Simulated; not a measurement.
Species: the cerium ion Ce2+. Configuration: [Xe] 4f1 6s1 (not the ground configuration). Method: Dirac Kohn-Sham, LDA (Slater exchange, Perdew-Wang correlation), spin-unpolarised, spherical densities, finite nucleus; open shells fill j = l - 1/2 first; Fermi nuclear charge, rms radius 4.8771 fm; computed with a radial shooting solver on a logarithmic mesh with Libxc functionals.

X-ray form factor f0, the Fourier transform of the density (f0(0) = 56):

sin(theta)/lambda (1/angstrom)  f0 (electrons)
0.05                                    55.062
0.1                                     52.654
0.15                                    49.549
0.2                                     46.287
0.25                                    43.122
0.3                                     40.181
0.4                                     35.156
0.5                                     31.129
0.6                                     27.768
0.8                                     22.483
1                                       18.897
1.25                                    15.987
1.5                                     13.754
2                                        9.862

The calculation behind this took 0.2 s on one thread (processor not recorded).
